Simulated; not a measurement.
Input (HF/def2-TZVP):

Input:
```yaml
crystal:
  periodic: [false, false, false]
  atoms:
    - {symbol: C, position_ang: [-1.65691817, -0.79636213, -0.38564540]}
    - {symbol: C, position_ang: [-0.52278099, 0.04773370, 0.19469952]}
    - {symbol: C, position_ang: [-0.46619912, 1.43026824, -0.45296424]}
    - {symbol: C, position_ang: [0.80136404, -0.68756656, 0.04906601]}
    - {symbol: O, position_ang: [1.82004174, 0.05445435, 0.71634923]}
    - {symbol: H, position_ang: [-2.61685148, -0.29235873, -0.26218020]}
    - {symbol: H, position_ang: [-1.72504826, -1.77093654, 0.10270601]}
    - {symbol: H, position_ang: [-1.50946393, -0.96629567, -1.45591552]}
    - {symbol: H, position_ang: [-0.69727634, 0.17533522, 1.26861938]}
    - {symbol: H, position_ang: [-0.31107238, 1.34253724, -1.53252840]}
    - {symbol: H, position_ang: [0.35026452, 2.02193010, -0.04104718]}
    - {symbol: H, position_ang: [-1.40035727, 1.97263530, -0.29401560]}
    - {symbol: H, position_ang: [0.71345967, -1.69213926, 0.48169695]}
    - {symbol: H, position_ang: [1.04011140, -0.80010022, -1.01781706]}
    - {symbol: H, position_ang: [2.66310579, -0.39068173, 0.58875250]}
basis:
  gaussian:
    orbitals: def2-TZVP
hamiltonian:
  xc: {name: HF}
relax: {f_tol: 0.003, max_steps: 100}
```

End of the output:

```
reference -6319.65817179 eV, -232.2431541952 hartree; 21, 21 occupied and 194, 194 virtual orbitals, 1554 factors
relax step   4: F+E_penalty+E_count = -6319.65817179 eV  Δ(F+E_penalty+E_count) = +1.347e-4 eV  max|allowed force component| = 6.851e-2 eV/Å  Δτ_max = 0.0144 Å  (29 SCF iters, rejected (line search))
these checks for a lower state are left out or cut short: starts, cluster_reference, orbital_swaps, neighbouring_geometries, increment
integrals: 0.13 GiB planned
1554 factors; their error is unknown
1.23 GiB of device memory are held for the factors and their scratch space
mean field: 0.71 GiB planned
mean field -6319.65857617 eV, -232.2431690558 hartree, gradient 1.3e-5 eV, S^2 0.000000; 0 other end points of the search recorded, 0 dependent functions left out
the calculation of the forces begins
reference -6319.65857617 eV, -232.2431690558 hartree; 21, 21 occupied and 194, 194 virtual orbitals, 1554 factors
relax step   5: F+E_penalty+E_count = -6319.65857617 eV  Δ(F+E_penalty+E_count) = -2.696e-4 eV  max|allowed force component| = 1.865e-2 eV/Å  Δτ_max = 0.0070 Å  (31 SCF iters, accepted)
these checks for a lower state are left out or cut short: starts, cluster_reference, orbital_swaps, neighbouring_geometries, increment
integrals: 0.13 GiB planned
1554 factors; their error is unknown
1.23 GiB of device memory are held for the factors and their scratch space
mean field: 0.71 GiB planned
mean field -6319.65859966 eV, -232.2431699190 hartree, gradient 1.3e-5 eV, S^2 0.000000; 0 other end points of the search recorded, 0 dependent functions left out
the calculation of the forces begins
reference -6319.65859966 eV, -232.2431699190 hartree; 21, 21 occupied and 194, 194 virtual orbitals, 1554 factors
relax step   6: F+E_penalty+E_count = -6319.65859966 eV  Δ(F+E_penalty+E_count) = -2.349e-5 eV  max|allowed force component| = 2.247e-3 eV/Å  Δτ_max = 0.0027 Å  (31 SCF iters, accepted)
integrals: 0.13 GiB planned
1554 factors; their error is unknown
1.23 GiB of device memory are held for the factors and their scratch space
mean field: 0.71 GiB planned
mean field evaluation 64: about -6319.6586 eV, gradient 1.1e-5 eV
mean field -6319.65859966 eV, -232.2431699190 hartree, gradient 1.3e-5 eV, S^2 0.000000; 1 other end points of the search recorded, 0 dependent functions left out
the calculation of the forces begins
reference -6319.65859966 eV, -232.2431699190 hartree; 21, 21 occupied and 194, 194 virtual orbitals, 1554 factors
Total energy: -6319.65859966 eV, -232.2431699190 hartree
Atom 0 at    -1.653038    -0.794501    -0.383124 Å, force     0.000195    -0.000405    -0.000493 eV/Å
Atom 1 at    -0.516772     0.049484     0.191400 Å, force    -0.000105     0.000531    -0.000239 eV/Å
Atom 2 at    -0.468727     1.432256    -0.455089 Å, force    -0.000032     0.001126     0.000214 eV/Å
Atom 3 at     0.806720    -0.685554     0.045305 Å, force     0.001306    -0.002247    -0.000246 eV/Å
Atom 4 at     1.815779     0.033403     0.703618 Å, force     0.000415     0.001677    -0.000987 eV/Å
Atom 5 at    -2.605906    -0.292697    -0.257941 Å, force    -0.000038    -0.000448     0.000194 eV/Å
Atom 6 at    -1.720468    -1.759827     0.108020 Å, force    -0.000143     0.000092     0.000090 eV/Å
Atom 7 at    -1.512309    -0.970361    -1.446099 Å, force    -0.000105     0.000049     0.000174 eV/Å
Atom 8 at    -0.689553     0.177842     1.257066 Å, force    -0.000428     0.000231     0.000358 eV/Å
Atom 9 at    -0.308328     1.352098    -1.527245 Å, force    -0.000116    -0.000132     0.000482 eV/Å
Atom 10 at     0.331184     2.030377    -0.039588 Å, force     0.000175    -0.001099     0.000399 eV/Å
Atom 11 at    -1.403772     1.960331    -0.299859 Å, force    -0.000158     0.000524    -0.000520 eV/Å
Atom 12 at     0.716938    -1.682397     0.471951 Å, force     0.000105     0.000487     0.000206 eV/Å
Atom 13 at     1.047840    -0.798950    -1.011320 Å, force    -0.000404     0.000400    -0.000398 eV/Å
Atom 14 at     2.642790    -0.403051     0.602680 Å, force    -0.000667    -0.000787     0.000768 eV/Å
Dipole moment:     0.064191    -0.277309    -0.136908 e Å
```
